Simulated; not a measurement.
Total energies of Cu(CNMe)(SH) (C₂H₄CuNS) from the program at PBE0-D4/def2-TZVPD, gas phase (1 Eh = 27.2114 eV = 2625.5 kJ/mol). The reference geometry is relaxed at r2SCAN-D4/def2-SVP.

```
                 state                        geometry  energy (Eh)
      charge 0 singlet                       reference  -2171.64148
     charge -1 doublet                       reference  -2171.63169
     charge -1 doublet  relaxed at r2SCAN-D4/def2-SVPD  -2171.66065
free Cu atom (doublet)                               –  -1640.24421
 free C atom (triplet)                               –    -37.80543
 free N atom (quartet)                               –    -54.54388
 free H atom (doublet)                               –     -0.50104
 free S atom (triplet)                               –   -397.97420
```

Work out the vertical electron affinity, to the doublet.

E(charge 0 singlet) − E(charge -1 doublet) = -2171.64148 − (-2171.63169) = -0.00979 Eh = -0.27 eV; negative, so the extra electron isn't bound.

How much does the charge -1 doublet relax, and what is the adiabatic electron affinity?

Relaxation: -2171.63169 − (-2171.66065) = 0.02896 Eh = 0.79 eV. Adiabatic electron affinity: 0.01917 Eh = 0.52 eV, without zero-point energy. 

What is the binding energy per atom against free atoms?

Atoms: 1 × (-1640.24421) + 2 × (-37.80543) + 1 × (-54.54388) + 4 × (-0.50104) + 1 × (-397.97420) = -2170.37731 Eh. Binding: -2170.37731 − (-2171.64148) = 1.26417 Eh = 34.40 eV, or 3.82 eV for each of 9 atoms (no zero-point energy, no counterpoise term).

At PBE0-D4/def2-TZVPD the highest occupied level of the charge -1 doublet lies above zero (up to 1.72 eV). By energy differences it is unbound by 0.27 eV (vertical, to the charge 0 singlet, at PBE0-D4/def2-TZVPD) and held by the finite basis. At PBE0-D4/def2-TZVPD the highest occupied level of the relaxed charge -1 doublet lies above zero (up to 0.45 eV). By energy differences its removal costs 0.52 eV (each at its own geometry, to the charge 0 singlet, at PBE0-D4/def2-TZVPD); the vertical value is larger still, so the positive level points to self-interaction error.

Timing: 3 timed runs behind this (PBE0-D4/def2-TZVPD single point; inputs of 9 atoms) needed 6 to 46 s of wall time each, on 4 threads of Arm Neoverse V1. Launch command: `dft run in.yaml --threads 4 --pin off --events-out ev --progress --plain --max-ram 3916MiB`. The hosts were shared, so the times are rough. The program was a development build.
